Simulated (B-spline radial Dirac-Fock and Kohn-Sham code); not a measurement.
## Sg⁵⁺: eigenvalues, ΔSCF and the reference

System: Sg⁵⁺, configuration [Rn] 5f14 6d1 (predicted ground configuration).

The density-functional columns are spherical, spin-unpolarised Dirac-Kohn-Sham results without Breit or QED terms: −ε is minus the orbital energy of the initial state and ΔSCF the difference of two total energies. The reference in the last column comes from Dirac-Fock ΔSCF + Breit + QED. All numbers are from a B-spline atomic structure program, in eV; a selection of levels is shown. The Kohn-Sham columns are given as differences from the reference. For the 1s level of heavy atoms much of the gap between ΔSCF and the reference is the Breit and QED part, -1228.7 eV here; for other levels the error of the functional can be larger.

```tsv
level	LDA −ε − DF	LDA ΔSCF − DF	PBE −ε − DF	PBE ΔSCF − DF	Dirac-Fock
1s	+254.2	+1249.8	+370.7	+1371.0	164800.5
2s	-177.8	+19.1	-156.7	+39.9	32883.1
2p1/2	-66.8	+199.0	-55.2	+210.5	31850.8
2p3/2	-159.9	+22.6	-156.8	+25.4	23981.7
3s	-135.0	-75.4	-129.4	-69.9	8792.4
3p1/2	-101.1	-35.3	-98.4	-32.7	8316.0
3p3/2	-109.6	-57.3	-109.1	-56.9	6424.0
3d3/2	-82.9	-19.0	-83.1	-19.3	5699.8
3d5/2	-88.0	-28.1	-88.4	-28.6	5358.2
4s	-83.2	-57.0	-80.9	-54.7	2509.2
4p1/2	-69.4	-42.8	-68.4	-41.8	2283.6
4p3/2	-68.0	-45.0	-67.4	-44.5	1752.8
4d3/2	-51.5	-27.9	-51.6	-28.0	1403.3
4d5/2	-51.2	-28.5	-51.3	-28.6	1312.7
4f5/2	-29.1	-4.5	-29.7	-5.1	851.7
4f7/2	-29.7	-5.6	-30.3	-6.2	826.4
5s	-36.0	-21.9	-36.3	-22.3	665.8
5p1/2	-29.5	-15.6	-30.2	-16.4	567.8
5p3/2	-32.6	-20.0	-32.5	-19.9	425.8
5d3/2	-22.3	-10.2	-22.5	-10.4	281.7
5d5/2	-22.4	-10.6	-22.4	-10.6	260.7
5f5/2	-8.0	+2.5	-8.2	+2.2	93.97
5f7/2	-8.1	+2.2	-8.4	+2.0	90.36
6s	-12.7	-3.5	-13.2	-4.0	157.2
6p1/2	-8.0	+0.7	-8.5	+0.2	122.5
6p3/2	-6.6	+1.1	-7.0	+0.7	94.72
6d	-4.8	+1.4	-5.2	+1.0	57.06
```

Values without a named source are computed, but for edge energies of neutral atoms, which are taken from tables.
